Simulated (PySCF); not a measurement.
C₃H₅BN₂. Atoms are numbered in the order given.

```xyz
11

N     -0.0098    -2.1637     0.0000
B     -0.0379    -0.7691     0.0000
C     -1.2513     0.2295     0.0000
C     -0.6582     1.4513     0.0000
N      0.7991     1.4727     0.0000
C      1.2167     0.2439     0.0000
H      0.8567    -2.7041     0.0000
H     -0.8512    -2.7428     0.0000
H     -2.3407     0.0857     0.0000
H     -1.1539     2.4367     0.0000
H      2.3096     0.0590     0.0000
```
Charge 0, spin multiplicity 1.

Geometry: PBE-D3(BJ)/def2-SVP. This is a generated structure with no PubChem entry under its InChIKey; it may be hypothetical. One conformer was computed; it need not be the lowest.

Level of theory: CAM-B3LYP/def2-TZVP (PySCF).

ESP charges are fitted to the potential on shells at 1.4 to 2.0 van der Waals radii. Atomic charges (e):

```csv
atom,IAO,Mulliken,ESP fit,meta-Löwdin,Löwdin
N1,-0.52,-0.42,-1.15,-0.41,0.08
B2,0.23,0.16,0.75,0.14,-0.62
C3,-0.34,-0.25,-0.70,-0.28,-0.11
C4,0.01,-0.03,0.30,0.02,-0.14
N5,-0.28,-0.18,-0.52,-0.25,0.12
C6,-0.09,-0.12,0.06,-0.06,-0.12
H7,0.28,0.24,0.42,0.25,0.19
H8,0.28,0.24,0.47,0.25,0.19
H9,0.15,0.11,0.22,0.12,0.14
H10,0.15,0.13,0.08,0.12,0.13
H11,0.14,0.12,0.07,0.11,0.13
```

Computed Mayer and Wiberg (Löwdin basis) orders of the bonds:
| bond | Mayer | Wiberg |
|---|---|---|
| N1–B2 | 1.44 | 1.87 |
| B2–C3 | 1.01 | 1.16 |
| C3–C4 | 1.86 | 1.94 |
| C4–N5 | 1.04 | 1.30 |
| B2–C6 | 0.97 | 1.07 |
| N5–C6 | 1.91 | 2.18 |
| N1–H7 | 0.91 | 0.89 |
| N1–H8 | 0.91 | 0.89 |
| C3–H9 | 0.95 | 0.84 |
| C4–H10 | 0.96 | 0.87 |
| C6–H11 | 0.95 | 0.86 |
